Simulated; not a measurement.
```yaml
crystal:
  periodic: [false, false, false]
  atoms:
    - {symbol: Cu, position_ang: [0.001357, 0.005718, -0.586556]}
    - {symbol: N, position_ang: [-0.002648, -0.013875, 1.352358]}
    - {symbol: H, position_ang: [-0.188909, 0.911042, 1.750135]}
    - {symbol: H, position_ang: [0.893835, -0.321696, 1.739802]}
    - {symbol: H, position_ang: [-0.715221, -0.642868, 1.733231]}
    - {symbol: C, position_ang: [0.004798, 0.024614, -2.409092]}
    - {symbol: N, position_ang: [0.006798, 0.037054, -3.579868]}
basis:
  gaussian: {orbitals: def2-SVPD}
hamiltonian: {xc: {name: rPW86-PBE}}
scf: {lower_state_search: light}
```

```sh
$ dft run in.yaml --threads 4 --pin off --events-out ev --progress --plain --max-ram 3916MiB
```

It prints (some lines left out):

```
Functional definition: rPW86-PBE
1111 factors; their error is unknown
mean field evaluation 1: about -48716.9949 eV, gradient 7.2e1 eV
mean field evaluation 2: about -48593.0755 eV, gradient 1.9e2 eV
mean field evaluation 4: about -48727.2981 eV, gradient 2.7e1 eV
mean field evaluation 8: about -48728.4673 eV, gradient 5.2e-1 eV
mean field evaluation 16: about -48728.4110 eV, gradient 6.5e-5 eV
mean field -48728.41101371 eV, -1790.7360754506 hartree, gradient 6.5e-5 eV, S^2 0.000000; 0 other end points of the search recorded, 0 dependent functions left out
reference -48728.41114162 eV, -1790.7360801513 hartree; 26, 26 occupied and 92, 92 virtual orbitals, 1111 factors
Total energy: -48728.41114162 eV, -1790.7360801513 hartree
```

Run time 2.1 s (4 threads of Arm Neoverse V2 on a shared host).
